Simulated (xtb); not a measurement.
The aim was a calculation of Cl₂Ge (SMILES [Cl][Ge][Cl]), singlet, at a GFN2-xTB geometry with GFN2-xTB with ALPB(water) run with xtb 6.7.1.

xtb was given this input:
```
$ xtb mol.xyz --gfn 2 --chrg 0 --uhf 0 --alpb c2s --json

# file mol.xyz
3

Ge    -0.00059285    -0.00984996     0.71845420
Cl     1.03004534     1.30072876    -0.65763687
Cl    -1.02892939    -1.28218766    -0.69474750
```

The log (banner, timings and long lists left out):

```
   ID    Z sym.   atoms
    1   32 Ge     1
    2   17 Cl     2, 3

           -------------------------------------------------
          |                Calculation Setup                |
           -------------------------------------------------

########################################################################
[ERROR] Program stopped due to fatal error
-2- Could not setup defaults
-1- solv_model_loadInternalParam: solvent: 'c2s' is not parametrized
########################################################################
```

Diagnose this run.

The solvent name is misspelt. The program stops before any SCF cycle: `-1- solv_model_loadInternalParam: solvent: 'c2s' is not parametrized`. Mend: a solvent from the ALPB list, here water as in the mended run.
```diff
-$ xtb mol.xyz --gfn 2 --chrg 0 --uhf 0 --alpb c2s --json
+$ xtb mol.xyz --gfn 2 --chrg 0 --uhf 0 --alpb water --json
```
The mended run converges to -11.17139 Eh.
